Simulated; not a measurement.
Reaction (formal exchange of groups at a Ga–S bond): `[OH][GaH][S][SiH3]` + `BCCl` → `B[CH](Cl)[GaH][OH]` + `[SiH3]S`

Isolated molecules relaxed with PBE0-D4/def2-TZVP; ΔE leaves out vibrations. CCSD(T)/CBS adds triple-zeta CCSD(T) − MP2 to the extrapolated MP2 energy (def2 sets, frozen cores). Functionals use def2-TZVPP. HSE06 is defined as in plane-wave codes. For Ga outer-core shells are correlated without core-valence functions, which leaves a few kJ/mol of doubt a bond. Scalar relativity is left out up to krypton. One conformer a species, not always the lowest. Close contacts that the SMILES don't draw, and that count in the energies: Cl···B 2.10 Å in `B[CH](Cl)[GaH][OH]`.

```json
{"level": "PBE-D4", "ΔE (kJ/mol)": "92.4", "difference from CCSD(T)/CBS": "-8.4"}
{"level": "r2SCAN-D4", "ΔE (kJ/mol)": "102.3", "difference from CCSD(T)/CBS": "1.5"}
{"level": "BHLYP-D4", "ΔE (kJ/mol)": "120.2", "difference from CCSD(T)/CBS": "19.4"}
{"level": "r2SCANh", "ΔE (kJ/mol)": "104.3", "difference from CCSD(T)/CBS": "3.5"}
{"level": "HSE06", "ΔE (kJ/mol)": "100.7", "difference from CCSD(T)/CBS": "-0.1"}
{"level": "BHLYP", "ΔE (kJ/mol)": "118.3", "difference from CCSD(T)/CBS": "17.5"}
{"level": "MP2/def2-SVP", "ΔE (kJ/mol)": "102.6", "difference from CCSD(T)/CBS": "1.8"}
{"level": "CCSD(T)/def2-SVP", "ΔE (kJ/mol)": "100.4", "difference from CCSD(T)/CBS": "-0.4"}
{"level": "MP2/CBS(def2)", "ΔE (kJ/mol)": "100.6", "difference from CCSD(T)/CBS": "-0.2"}
{"level": "CCSD/CBS(def2)", "ΔE (kJ/mol)": "106.5", "difference from CCSD(T)/CBS": "5.7"}
{"level": "CCSD(T)/CBS", "ΔE (kJ/mol)": "100.8", "difference from CCSD(T)/CBS": "0"}
```

Largest T1 diagnostic among the species: 0.014.

From r2SCAN to r2SCAN0 (25 % exact exchange), in def2-TZVPP and without D4, ΔE moves by +4.9 kJ/mol. Leaving LDA and LC-ωPBE aside and taking each functional with its dispersion term where it has one, the values spread over 27.8 kJ/mol, from PBE-D4 to BHLYP-D4. LDA lies −8.5 kJ/mol from PBE without D4.

CCSD(T)/CBS has its own doubt, a few kJ/mol and more with outer-core shells, so smaller differences from it don't rank the levels.

Wall-clock times of runs on species here (6 to 10 atoms): PBE-D4/def2-TZVPP single point (4 runs), 1.5 to 2.8 s each; BHLYP-D4/def2-TZVPP single point (4 runs), 1.9 to 4.1 s each; PBE0-D4/def2-TZVPP single point (4 runs), 1.8 to 4 s each; r2SCAN-D4/def2-TZVPP single point (4 runs), 2.9 to 7 s each; PBE0-D4/def2-TZVP relaxation (4 runs), 7.5 to 37 s each; PBE0-D4/def2-TZVP vibrational analysis (4 runs), 28 s to 2.3 min each. They ran on 2 to 4 threads of Arm Neoverse V1 or Arm Neoverse V2 (where recorded). Some hosts were shared, and the program was a development build.
